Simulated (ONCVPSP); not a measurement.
**Pseudopotential generation for uranium (U): ONCV, PBE, scalar-relativistic.**

uranium, optimised norm-conserving Vanderbilt (ONCV), made with ONCVPSP 4.0.1 (PBE, scalar-relativistic). Core [Xe] 4f14 5d10, reference 5f3 6s2 6p6 6d1 7s1.5 7p0.5. Waves: 6s+7s: rc 2.80 bohr, ncon 5, nbas 9, qcut 3.6 1/bohr, 2 projectors; 6p+7p: rc 2.80 bohr, ncon 3, nbas 7, qcut 6.1 1/bohr, 2 projectors; 6d: rc 4.00 bohr, ncon 4, nbas 9, qcut 3.7 1/bohr, 3 projectors, debl 3.5 Ha; 5f: rc 1.65 bohr, ncon 4, nbas 9, qcut 11 1/bohr, 2 projectors, debl 2.7 Ha. Local part: polynomial inside 1.40 bohr (lpopt 5, dvloc0 4 Ha). Core correction: Teter function, fcfact 2.5, rcfact 1.5.

All-electron outer shells of the reference configuration (PBE, scalar-relativistic, ld1.x):

```
shell  level (eV)  outermost node (bohr)  outermost maximum (bohr)
   5p     -207.92                   0.41                      0.71
   5d      -99.69                   0.43                      0.80
   6s      -48.58                   0.78                      1.35
   6p      -23.96                   0.89                      1.61
   7s       -4.68                   1.75                      3.46
   5f       -4.05                   0.44                      1.05
   6d       -2.88                   1.07                      2.38
   7p       -1.49                   2.21                      4.91
```

Q: Does the generator finish with these settings?

A: Yes, a potential is produced and its reference levels are reproduced.

Q: Estimate the cutoffs (Ha) at which the residual kinetic energy of the hardest occupied pseudo-wave falls to 1 and 0.1 mHa per electron.

A: 43 Ha and 49 Ha.

Q: Does the potential have ghost states?

A: No bound ghost flagged; GHOST(+) flagged for s at 3.5 eV, p at 85.2 eV, d at 179.1 eV, d at 199.4 eV.

Q: Which valence shell sets the plane-wave cutoff?

A: 5f: 43 Ha for 1 mHa per electron, against 10 Ha for 6p.

Q: Tests: 5f3 6s2 6p6 6d1 7s2 7p0; 5f3 6s2 6p6 6d1 7s1 7p0; 5f3 6s2 6p6 6d1 7s0 7p0; 5f2 6s2 6p6 6d1 7s2 7p0. Which has the largest error in its energy relative to the reference configuration, and how large is it?

A: 5f3 6s2 6p6 6d1 7s0 7p0, with -81 meV (all-electron minus pseudo) on +17.19 eV.

The ONCVPSP run behind this needed 6.7 s of wall time on one thread (processor not recorded).
